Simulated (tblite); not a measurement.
Compound: C8H13N.
SMILES with atom numbers: `[CH2:1]=[N:2][C@@H:3]1[CH2:4][CH2:5][C@@H:6]2[CH2:7][C@@H:8]2[CH2:9]1` (hydrogens: H10, H11 on C1; H12 on C3; H13, H14 on C4; H15, H16 on C5; H17 on C6; H18, H19 on C7; H20 on C8; H21, H22 on C9)

Cartesian coordinates in Å at the GFN2-xTB level; atoms count from 1:
```xyz
22
C8H13N angstrom
C      3.3399    0.2564   -0.0636
N      2.3057   -0.0439    0.5694
C      1.0124    0.1162   -0.0286
C      0.1891    1.0816    0.8280
C     -1.1395    1.3877    0.1440
C     -1.8745    0.1374   -0.2834
C     -2.1540   -0.9643    0.6924
C     -1.1425   -1.1700   -0.3996
C      0.3295   -1.2580   -0.0501
H      3.3476    0.6506   -1.0880
H      4.2983    0.1236    0.4171
H      1.0810    0.5155   -1.0583
H      0.7496    2.0077    0.9718
H      0.0333    0.6332    1.8091
H     -0.9478    1.9965   -0.7444
H     -1.7713    1.9766    0.8149
H     -2.6452    0.3301   -1.0217
H     -1.7879   -0.8553    1.7011
H     -3.0999   -1.4810    0.6291
H     -1.4412   -1.8191   -1.2139
H      0.4630   -1.7061    0.9372
H      0.8438   -1.8960   -0.7715
```

Computed with GFN2-xTB (tblite): harmonic, unscaled wavenumbers at the GFN2-xTB geometry, gas phase. Errors from tens to a few hundred cm⁻¹ against measured bands are possible. One conformer, not necessarily the lowest.

Harmonic wavenumbers (cm⁻¹): 71.3, 86.7, 186.7, 285.9, 304.8, 322.4, 380.3, 415.8, 476.7, 514.2, 632.7, 710.2, 809.0, 831.4, 867.8, 874.6, 918.4, 942.0, 982.2, 984.5, 1011.2, 1049.2, 1058.4, 1067.1, 1089.6, 1095.5, 1115.0, 1136.0, 1152.4, 1161.6, 1171.5, 1219.1, 1240.6, 1254.1, 1289.5, 1296.3, 1329.7, 1335.9, 1349.8, 1352.9, 1412.4, 1423.6, 1480.4, 1486.7, 1490.1, 1501.5, 1757.4, 2786.9, 2850.1, 2945.2, 2963.5, 2968.6, 2977.9, 2984.7, 3004.6, 3027.9, 3041.1, 3069.7, 3087.7, 3105.6.

A = 3577, B = 1138, C = 969.4 MHz; mass 123.105 u (most abundant isotopes); point group C1, symmetry number 1.

**Question.** What is the zero-point energy?

**Answer.** Half the sum of the wavenumbers: 42369 cm⁻¹ = 506.85 kJ/mol.

**Question.** Entropy at 200 K, 1 bar (ideal gas, RRHO, classical rotation)?

**Answer.** Translation 160.58, rotation 115.47, vibration 50.79: S = 326.8 J/(mol K).

**Question.** And Cp and H(200 K) − H(0)?

**Answer.** Cp = 99.26 J/(mol K), of which vibrations give 66.00 (their classical limit is 60 R = 498.9); H(200 K) − H(0) = 12.56 kJ/mol without the zero-point energy, 5.91 from vibrations.

**Question.** Blend soft modes into free rotors: weight 1/[1 + (100 cm⁻¹/ν̃)⁴] for the oscillator and the rest for a rotor with moment μB/(μ + B), μ = h/(8π²ν), B = 10⁻⁴⁴ kg m². What vibrational entropy results?

**Answer.** 48.24 J/(mol K) in place of 50.79, which changes −T·S at 200 K by +0.51 kJ/mol.

**Question.** Which modes carry the vibrational entropy at 200 K?

**Answer.** 71.3 cm⁻¹: 13.96; 86.7 cm⁻¹: 12.37; 186.7 cm⁻¹: 6.46; 285.9 cm⁻¹: 3.64; 304.8 cm⁻¹: 3.27; 322.4 cm⁻¹: 2.96 J/(mol K); the other 54 give 8.11 together.

**Question.** What must be added to the electronic energy to get the Gibbs energy at 200 K and 1 bar?

**Answer.** ZPE + [H(200 K) − H(0)] − T·S = 506.85 + 12.56 − 65.37 = 454.04 kJ/mol.

Hindered rotation and anharmonicity are outside this model. Other conformers, if any are populated, would add a mixing term that is left out. The structure is chiral; the term R ln 2 for an equal mix with its mirror image is left out.
